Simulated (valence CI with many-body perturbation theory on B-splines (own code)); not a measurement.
# E1 line list for Rg⁷⁹⁺

Level of theory: configuration interaction combined with many-body perturbation theory (CI+MBPT): four valence electrons over a frozen Dirac-Fock core [Ar] 3d10, a basis of 11 s, 11 p, 10 d, 8 f, 5 g, 2 h functions for each j, with the one-electron correlation potential Σ1, the two-electron term Σ2, the three-electron term Σ3, Breit, model QED; selected CI, second order for the rest, scaled by the run's own slope (own B-spline code, finite nucleus).

No measured spectrum was set against this ion. As an estimate, large intervals hold to a few tenths of a per cent, small ones and those within an open d or f shell to about a per cent. Among the levels kept, up to 620 cm⁻¹ of a level comes from second order outside the variational space, and about a tenth of that is noise between levels of different J, which matters for small intervals. The start configuration was taken from a lighter ion of the sequence.

Lines 101 to 150 of 557 in falling wavelength, among levels below 24172 × 10³ cm⁻¹, chosen from the strongest by gf and those to the six lowest levels. Wavelengths and rates use the calculated energies. Electric multipoles are in the length gauge with retardation, E1 and E2 with the static RPA response of the core. Weak lines are less certain than strong ones. Lines between different terms over intervals too small for the method are left out, as are lines whose strength nearly cancels. The highest levels of a list are the least certain.

Levels are named by their leading jj configuration (3d3/2^4 stands for four electrons in 3d with j = 3/2), which in mixed levels can hold well under half, so a name can repeat and another be missing. Letters in brackets count levels of one name in rising energy.

| λ vac (Å) | Upper | Lower | A (s⁻¹) | S (a.u.) |
| --- | --- | --- | --- | --- |
| 35.19 | (4s^2 4d3/2 4f7/2) J=4 | (4s^2 4p3/2 4f5/2) J=3 | 2.13e+11 | 4.12e-02 |
| 35.12 | (4s 4p1/2 4p3/2 4f7/2) J=4 [d] | (4s 4p1/2 4p3/2 4d5/2) J=3 [d] | 1.00e+11 | 1.93e-02 |
| 35.00 | (4s^2 4d3/2 4f7/2) J=3 | (4s^2 4p3/2 4f5/2) J=2 | 1.65e+11 | 2.45e-02 |
| 34.82 | (4s 4p1/2 4p3/2 4f7/2) J=4 [a] | (4s 4p1/2 4p3/2 4d5/2) J=3 [a] | 3.62e+11 | 6.78e-02 |
| 34.77 | (4s^2 4p3/2 4f7/2) J=2 | (4s^2 4p3/2 4d5/2) J=1 | 5.01e+11 | 5.20e-02 |
| 34.62 | (4s 4p1/2 4p3/2 4f7/2) J=2 [b] | (4s 4p1/2 4p3/2 4d5/2) J=1 [b] | 3.06e+11 | 3.13e-02 |
| 34.56 | (4s 4p1/2 4p3/2 4f7/2) J=4 [b] | (4s 4p1/2 4p3/2 4d5/2) J=4 [b] | 1.49e+11 | 2.74e-02 |
| 34.55 | (4s 4p1/2 4p3/2 4f7/2) J=2 [a] | (4s 4p1/2 4p3/2 4d5/2) J=1 [a] | 4.88e+11 | 4.97e-02 |
| 34.53 | (4s 4p1/2 4p3/2 4f7/2) J=5 [b] | (4s 4p1/2 4p3/2 4d5/2) J=4 [b] | 2.85e+11 | 6.36e-02 |
| 34.51 | (4s 4p1/2 4p3/2 4f7/2) J=2 [c] | (4s 4p1/2 4p3/2 4d5/2) J=1 [c] | 3.38e+11 | 3.42e-02 |
| 34.49 | (4s 4p1/2^2 4f7/2) J=3 | (4s 4p1/2^2 4d5/2) J=2 | 6.63e+11 | 9.40e-02 |
| 34.31 | (4s 4p1/2 4p3/2 4f7/2) J=3 [b] | (4s 4p1/2 4p3/2 4d5/2) J=2 [b] | 4.29e+11 | 5.99e-02 |
| 34.28 | (4s 4p1/2 4p3/2 4f7/2) J=3 [d] | (4s 4p1/2 4p3/2 4d5/2) J=2 [c] | 3.59e+11 | 5.00e-02 |
| 34.14 | (4s^2 4p1/2 4f7/2) J=4 | (4s^2 4p1/2 4d5/2) J=3 | 6.73e+11 | 1.19e-01 |
| 34.14 | (4s 4p1/2 4p3/2 4f7/2) J=4 [b] | (4s 4p1/2 4p3/2 4d5/2) J=3 [b] | 3.62e+11 | 6.39e-02 |
| 34.10 | (4s 4p1/2 4p3/2 4f7/2) J=3 [a] | (4s 4p1/2 4p3/2 4d5/2) J=2 [a] | 4.20e+11 | 5.76e-02 |
| 34.02 | (4s^2 4d3/2 4f7/2) J=2 | (4s^2 4d3/2 4d5/2) J=1 | 4.99e+11 | 4.84e-02 |
| 33.98 | (4s^2 4p1/2 4f7/2) J=3 | (4s^2 4p1/2 4d5/2) J=2 | 7.89e+11 | 1.07e-01 |
| 33.85 | (4s^2 4d3/2 4f7/2) J=3 | (4s^2 4d3/2 4d5/2) J=2 | 3.19e+11 | 4.28e-02 |
| 33.82 | (4s 4p1/2^2 4f7/2) J=4 | (4s 4p1/2^2 4d5/2) J=3 | 6.11e+11 | 1.05e-01 |
| 33.71 | (4s 4p1/2 4p3/2 4f7/2) J=5 [c] | (4s 4p1/2 4p3/2 4d5/2) J=4 [c] | 4.15e+11 | 8.62e-02 |
| 33.71 | (4s^2 4p3/2 4f7/2) J=3 | (4s^2 4p3/2 4d5/2) J=2 | 6.82e+11 | 9.02e-02 |
| 33.70 | (4s 4p1/2 4p3/2 4f7/2) J=3 [b] | (4s 4p1/2 4p3/2 4d5/2) J=3 [b] | 2.42e+11 | 3.19e-02 |
| 33.63 | (4s 4p1/2 4p3/2 4f7/2) J=2 [b] | (4s 4p1/2 4p3/2 4d5/2) J=2 [b] | 3.73e+11 | 3.50e-02 |
| 33.49 | (4s 4p1/2 4p3/2 4f7/2) J=2 [c] | (4s 4p1/2 4p3/2 4d5/2) J=1 [b] | 1.54e+11 | 1.43e-02 |
| 33.42 | (4s^2 4d3/2 4f7/2) J=4 | (4s^2 4d3/2 4d5/2) J=3 | 4.07e+11 | 6.75e-02 |
| 33.42 | (4s 4p1/2 4p3/2 4f5/2) J=3 [d] | (4s 4p1/2 4p3/2 4d5/2) J=2 [a] | 1.62e+11 | 2.08e-02 |
| 33.41 | (4s 4p1/2 4p3/2 4f7/2) J=4 [c] | (4s 4p1/2 4p3/2 4d5/2) J=3 [c] | 1.93e+11 | 3.20e-02 |
| 33.34 | (4s 4p1/2 4p3/2 4f7/2) J=3 [c] | (4s 4p1/2 4p3/2 4d5/2) J=3 [c] | 1.36e+11 | 1.74e-02 |
| 33.20 | (4s 4p1/2 4p3/2 4f7/2) J=4 [d] | (4s 4p1/2 4p3/2 4d5/2) J=3 [c] | 6.10e+11 | 9.91e-02 |
| 32.97 | (4s^2 4d3/2 4f7/2) J=5 | (4s^2 4d3/2 4d5/2) J=4 | 4.86e+11 | 9.46e-02 |
| 32.96 | (4s^2 4d3/2 4f7/2) J=3 | (4s^2 4d3/2 4d5/2) J=3 | 1.19e+11 | 1.47e-02 |
| 32.92 | (4s 4p1/2 4p3/2 4f7/2) J=6 | (4s 4p1/2 4p3/2 4d5/2) J=5 | 6.95e+11 | 1.59e-01 |
| 32.82 | (4s^2 4p3/2 4f7/2) J=5 | (4s^2 4p3/2 4d5/2) J=4 | 9.15e+11 | 1.76e-01 |
| 32.79 | (4s 4p1/2 4p3/2 4f7/2) J=2 [a] | (4s 4p1/2 4p3/2 4d5/2) J=2 [a] | 2.19e+11 | 1.91e-02 |
| 32.78 | (4s 4p1/2 4p3/2 4f7/2) J=4 [c] | (4s 4p1/2 4p3/2 4d5/2) J=4 [b] | 9.91e+10 | 1.55e-02 |
| 32.77 | (4s 4p1/2 4p3/2 4f7/2) J=5 [a] | (4s 4p1/2 4p3/2 4d5/2) J=4 [a] | 8.30e+11 | 1.59e-01 |
| 32.76 | (4s 4p1/2 4p3/2 4f7/2) J=5 [c] | (4s 4p1/2 4p3/2 4d5/2) J=4 [b] | 3.12e+11 | 5.95e-02 |
| 32.61 | (4s^2 4p3/2 4f7/2) J=4 | (4s^2 4p3/2 4d5/2) J=4 | 1.96e+11 | 3.02e-02 |
| 32.51 | (4s 4p1/2 4p3/2 4f7/2) J=5 [b] | (4s 4p1/2 4p3/2 4d5/2) J=5 | 2.14e+11 | 4.00e-02 |
| 32.46 | (4s^2 4p3/2 4f7/2) J=2 | (4s^2 4p3/2 4d5/2) J=2 | 2.89e+11 | 2.44e-02 |
| 32.21 | (4s 4p1/2 4p3/2 4f7/2) J=4 [a] | (4s 4p1/2 4p3/2 4d5/2) J=4 [a] | 1.80e+11 | 2.68e-02 |
| 32.20 | (4s 4p1/2 4p3/2 4f7/2) J=4 [d] | (4s 4p1/2 4p3/2 4d5/2) J=3 [b] | 9.14e+10 | 1.35e-02 |
| 32.08 | (4s 4p1/2^2 4d5/2) J=3 | (4s^2 4p1/2 4d3/2) J=2 | 6.48e+08 | 7.39e-05 |
| 30.93 | (4s 4p1/2^2 4d5/2) J=2 | (4s^2 4p1/2 4d3/2) J=2 | 1.91e+09 | 1.39e-04 |
| 27.99 | (4s 4p1/2 4d5/2^2) J=4 [a] | (4s 4p1/2 4p3/2 4d5/2) J=3 [c] | 5.15e+11 | 5.02e-02 |
| 27.83 | (4s 4p1/2 4d5/2^2) J=3 [a] | (4s 4p1/2 4p3/2 4d5/2) J=2 [c] | 7.58e+11 | 5.64e-02 |
| 27.82 | (4s 4p1/2 4d5/2^2) J=2 [a] | (4s 4p1/2 4p3/2 4d5/2) J=1 [b] | 3.77e+11 | 2.00e-02 |
| 27.80 | (4s 4p1/2 4d3/2 4d5/2) J=3 [b] | (4s 4p1/2 4p3/2 4d3/2) J=3 [c] | 3.89e+11 | 2.89e-02 |
| 27.78 | (4s 4p1/2 4d3/2 4d5/2) J=4 [a] | (4s 4p1/2 4p3/2 4d3/2) J=4 | 1.72e+11 | 1.64e-02 |

The run behind this took 2.2 min (wall time) on one thread of AMD EPYC 7R43 (Zen 3). The host was shared with other jobs, which can slow a run.
